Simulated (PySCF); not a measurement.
# [Er(C6H6)2]3+ at several levels of theory

Computed with PySCF 2.14.0 (density fitting, no spin-orbit coupling) at the geometry relaxed with BP86:

```xyz
25
[Er(C6H6)2]3+ (singlet in the valence; each metal's 4f electrons, 11 of them, lie in its core potential, out of spins and levels)
Er    0.0897    0.5847    0.0001
C     1.3503    0.2133    2.4246
C     0.3355    1.1775    2.6880
C    -1.0350    0.8345    2.5099
C    -1.3911   -0.4708    2.0664
C    -0.3764   -1.4346    1.8044
C     0.9950   -1.0913    1.9799
H     2.4122    0.4660    2.6061
H     0.6096    2.1773    3.0751
H    -1.8248    1.5692    2.7569
H    -2.4573   -0.7503    1.9765
H    -0.6553   -2.4651    1.5200
H     1.7811   -1.8532    1.8252
C     1.3571   -0.4910   -2.1966
C     0.3585   -1.4384   -1.8365
C    -1.0188   -1.0746   -1.8844
C    -1.3948    0.2348   -2.2948
C    -0.3951    1.1837   -2.6547
C     0.9805    0.8204   -2.6058
H     2.4232   -0.7860   -2.2049
H     0.6490   -2.4722   -1.5761
H    -1.7980   -1.8253   -1.6589
H    -2.4650    0.5033   -2.3773
H    -0.6894    2.1877   -3.0153
H     1.7547    1.5427   -2.9276
```

```tsv
level	basis	state	HOMO (eV)	gap (eV)	charge on Er1 (e)	population of f-type functions on Er1 (polarisation alone where 4f lies in the core)	dipole about the centre of mass (D)	largest force component (eV/Å)
BP86	Er lcecp-1-SVP with ECP57, C def2-SVP, H def2-SVP	singlet	-19.99	3.40	1.11	0.02	0.33	0.01
M06-L	the same	singlet	-20.05	3.78	1.34	0.02	0.10	0.32
CAM-B3LYP	the same	singlet	-22.01	7.41	1.16	0.03	0.18	0.35
TPSS	the same	singlet	-19.89	3.58	1.17	0.02	0.28	0.22
BP86	Er lcecp-1-TZVP with ECP57, C def2-TZVP, H def2-TZVP	singlet	-19.82	3.41	1.21	0.03	0.42	0.33
```

In the lcecp rows the 4f levels are missing from HOMO and gap, and the state counts the valence alone.

Charges are Mulliken's, which hang on the basis. The relaxation used the grid (50, 194), these runs (75, 302) or, all-electron (x2c bases, spin-free X2C Hamiltonian), (99, 590).

Task: What does r2SCAN with Er lcecp-1-SVP with ECP57, C def2-SVP, H def2-SVP give here?

Result: state singlet, HOMO (eV) -20.13, gap (eV) 3.76, charge on Er1 (e) 1.28, population of f-type functions on Er1 (polarisation alone where 4f lies in the core) 0.02, dipole about the centre of mass (D) 0.18, largest force component (eV/Å) 0.25. Time: 60 s on 8 threads of Arm Neoverse V1 (shared host), from an already converged density.

In the first row's basis the gap widens with exact exchange: 3.4 to 3.8 eV for BP86, TPSS, r2SCAN, M06-L (none); 7.4 eV for CAM-B3LYP (rising or full at long range).

No frequency check is given that shows the relaxed geometry to be a minimum, and it was reached by following one of several unstable modes of a saddle point. An lcecp potential fixes the number of 4f electrons, so in runs with it no electron can move into or out of that shell.
